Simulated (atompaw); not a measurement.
How hard is this technetium PAW (atompaw) potential?

atompaw 4.2.0.5 input, output lines left out:

```
Tc 43
GGA-PBE scalarrelativistic loggrid 1500 logderivrange -2 5 176
5 5 4 0 0 0
5 1 0
4 2 5
0 0 0
c
c
c
c
v
c
c
c
v
c
v
2
3.00 2.30 2.35 1.85
y
0.5
n
y
0.65
n
y
0.55
n
bloechl besselshape
3 0 troulliermartins
```

The pseudo-atom Hamiltonian at the reference potential is diagonalised in spherical Bessel functions j_l(qr) that vanish at 20 bohr, with q² up to the cutoff. All-electron valence levels (Ry): 5s -0.3707, 5p -0.1028, 4d -0.4897.

Question: How do the lowest levels (Ry) of each channel move with the cutoff, and are there ghosts?

Answer:

```csv
cutoff (Ry),s #1,s #2,s #3,p #1,p #2,p #3,d #1,d #2,f #1,f #2,Σ f·Δε (mRy)
8,-0.3671,0.0039,0.1076,-0.1024,0.0473,0.1656,-0.0253,0.0703,0.1080,0.2270,2328.7
12,-0.3687,0.0029,0.1054,-0.1025,0.0472,0.1654,-0.2145,0.0595,0.1080,0.2269,1379.7
15,-0.3700,-0.2380,0.0051,-0.1027,0.0471,0.1652,-0.3126,0.0577,0.1080,0.2269,886.4
21,-1.2440,-0.3697,0.0035,-0.1028,0.0468,0.1616,-0.4544,0.0561,0.1080,0.2269,178.2
25,-1.2930,-0.3701,0.0034,-0.5533,-0.1028,0.0472,-0.4751,0.0558,0.1080,0.2269,74.0
35,-1.3237,-0.3706,0.0034,-0.9533,-0.1028,0.0471,-0.4894,0.0557,0.1080,0.2269,1.6
40,-1.3581,-0.3707,0.0034,-0.9549,-0.1028,0.0471,-0.4896,0.0557,0.1080,0.2269,0.4
50,-1.3846,-0.3707,0.0034,-0.9621,-0.1028,0.0471,-0.4896,0.0557,0.1080,0.2269,0.2
400,-1.3890,-0.3707,0.0034,-0.9705,-0.1028,0.0471,-0.4897,0.0557,0.1080,0.2269,0.0
```

Result: ghost states, extra bound levels that the all-electron valence spectrum of the same l lacks: s at -18.9 eV, p at -13.2 eV (a true bound ghost makes a file unfit for plane-wave use); 10 mRy is reached at 35 Ry and 1 mRy at 40 Ry.

Cost: the atompaw run behind this needed 2.9 s of wall time on one thread (processor not recorded).
